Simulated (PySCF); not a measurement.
Ranking problems on computed properties.

All species are isolated and taken at one optimised geometry, non-relativistic unless stated. Electronic properties by PySCF.

Dipoles, sizes and rotational constants follow the conformer. The torsions of the flexible species, by atom-mapped SMILES:
- `[CH3:1][CH2:2][c:3]1[cH:4][c:5]([CH:6]2[CH2:7][CH2:8]2)[cH:9][n:10][n:11]1`: C1–C2–C3–C4 -174°, C4–C5–C6–C7 149°
- `[CH3:1][CH2:2][CH2:3][CH2:4][n:5]1[cH:6][cH:7][cH:8][c:9]1[C:10]#[N:11]`: C1–C2–C3–C4 177°, C2–C3–C4–N5 62°, C3–C4–N5–C6 76°
- `[CH3:1][S:2][C@:3]([F:4])([SiH3:5])[SiH2:6][CH2:7][SiH3:8]`: C1–S2–C3–F4 61°, S2–C3–Si6–C7 -49°, C3–Si6–C7–Si8 -52°
- `[NH2:1][c:2]1[n:3][c:4]([C:5]([F:6])([F:7])[F:8])[cH:9][s:10]1`: N3–C4–C5–F6 60°, H–N1–C2–N3 12°, H–N1–C2–N3 166°
- `[CH2:1]=[CH:2][CH2:3][C@@H:4]([F:5])[C:6](=[O:7])[NH:8][CH3:9]`: C1–C2–C3–C4 115°, C2–C3–C4–F5 68°, C3–C4–C6–O7 62°, C4–C6–N8–C9 180°
- `[F:1][C:2]([F:3])([F:4])[C:5]([F:6])([F:7])[F:8]`: F1–C2–C5–F6 -60°
- `[O:1]=[C:2]([O-:3])[c:4]1[cH:5][cH:6][c:7]([F:8])[s:9]1`: O1–C2–C4–C5 180°

The conformers of `C1C[C@H]2CCC[C@@H](C1)[PH2+]2`, `CC[C@@H]1COC[Si@H](Cl)O1` and `C[P@+]12CCC[C@H]1CCC2` aren't listed.

**Question.** Rank by dipole moment, lowest first (PBE0/pcSseg-1 at GFN2-xTB geometries).
A. `CCc1cc(C2CC2)cnn1`
B. `CCCCn1cccc1C#N`
C. `Nc1nc(C(F)(F)F)cs1`
D. `[C@](F)(SC)([SiH2]C[SiH3])[SiH3]`
E. `C=CC[C@@H](F)C(=O)NC`
F. `FC(F)(C(F)(F)F)F`

**Answer.** F (0.00 D), D (1.33 D), E (2.30 D), B (4.41 D), A (4.62 D), C (4.81 D).

**Question.** By how much do the two ends of that ranking differ?

**Answer.** By 4.81 D, between `Nc1nc(C(F)(F)F)cs1` and `FC(F)(F)C(F)(F)F`.

**Question.** Rank by smallest rotational constant, highest first (GFN2-xTB).
A. `C1(CSC1)[CH2]` [radical]
B. `O=C([O-])c1ccc(F)s1`
C. `CCCCn1cccc1C#N`
D. `O=C([O-])C#CCC`
E. `CS[C@](F)([SiH3])[SiH2]C[SiH3]`

**Answer.** A (2.546 GHz), D (0.994 GHz), B (0.763 GHz), C (0.672 GHz), E (0.571 GHz).

**Question.** Rank by HOMO–LUMO gap, highest first (PBE0/pcSseg-1 at GFN2-xTB geometries).
A. `c1(nncc(C2CC2)c1)CC`
B. `CS[C@](F)([SiH3])[SiH2]C[SiH3]`
C. `CC[C@H]1O[Si@@H](Cl)COC1`
D. `C1C[C@H]2CCC[C@@H](C1)[PH2+]2`
E. `FC(F)(C(F)(F)F)F`
F. `CC(=O)C#CC(Cl)Cl`

**Answer.** E (13.60 eV), D (8.65 eV), C (7.54 eV), B (6.98 eV), F (5.84 eV), A (5.29 eV).

**Question.** By how much do the two ends of that ranking differ?

**Answer.** By 8.31 eV, between `FC(F)(F)C(F)(F)F` and `CCc1cc(C2CC2)cnn1`.

**Question.** Rank by HOMO energy, lowest first (PBE0/pcSseg-1 at GFN2-xTB geometries).
A. `CS[C@](F)([SiH3])[SiH2]C[SiH3]`
B. `CCc1nncc(C2CC2)c1`
C. `CC[C@@H]1COC[Si@H](Cl)O1`
D. `C1C[C@H]2CCC[C@@H](C1)[PH2+]2`
E. `C[P@+]12CCC[C@H]1CCC2`

**Answer.** E (-13.28 eV), D (-12.85 eV), C (-7.00 eV), A (-6.72 eV), B (-6.35 eV).

**Question.** By how much do the two ends of that ranking differ?

**Answer.** By 6.93 eV, between `CCc1cc(C2CC2)cnn1` and `C[P@+]12CCC[C@H]1CCC2`.

Time and hardware: 13 timed runs behind this (inputs of 8 to 25 atoms) took 10 s to 3 min of wall time each (median 46 s), on one thread of various Arm Neoverse and Intel Xeon processors (where recorded). Some hosts were shared with other jobs, which can slow a run.
